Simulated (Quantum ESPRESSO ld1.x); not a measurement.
Values are calculated unless marked as measured or tabulated.
Isoelectronic series with 50 electrons, all held in the configuration [Kr] 4d10 5s2 5p2, which need not be the ground one along the series. Level of theory: scalar-relativistic Kohn-Sham, LDA (Slater exchange, Perdew-Wang correlation), spin-polarised, spherical densities, point nucleus; open shells are filled with parallel spins first (ld1.x of Quantum ESPRESSO 7.5). Total energies (hartree) and mean radii <r> (bohr) (* marks an orbital that is empty in some or all of the ions):

ion	E (hartree)	5p down*	5p up	5s down
Sn	-6171.8857	3.288	3.185	2.377
I3+	-7108.4014	2.110	2.101	1.821
Ba6+	-8120.753	1.681	1.679	1.513
Pr9+	-9210.012	1.423	1.422	1.308
Sm12+	-10377.552	1.243	1.243	1.156
Tb15+	-11624.975	1.108	1.108	1.039
Er18+	-12954.097	1.002	1.002	0.9435
Lu21+	-14366.956	0.9150	0.9153	0.8648
W24+	-15865.837	0.8428	0.8431	0.7982
Ir27+	-17453.296	0.7815	0.7818	0.7409
Hg30+	-19132.199	0.7286	0.7290	0.6909
Bi33+	-20905.773	0.6825	0.6828	0.6468
Rn36+	-22777.661	0.6418	0.6422	0.6076
Ac39+	-24752.006	0.6057	0.6060	0.5723
U42+	-26833.546	0.5733	0.5736	0.5405
Am45+	-29027.747	0.5440	0.5443	0.5114
Cf48+	-31340.974	0.5175	0.5178	0.4848
Md51+	-33780.723	0.4933	0.4936	0.4602

Timing: 18 timed runs behind this took 0.75 to 0.91 s of wall time each (median 0.83 s), on one thread (processor not recorded).
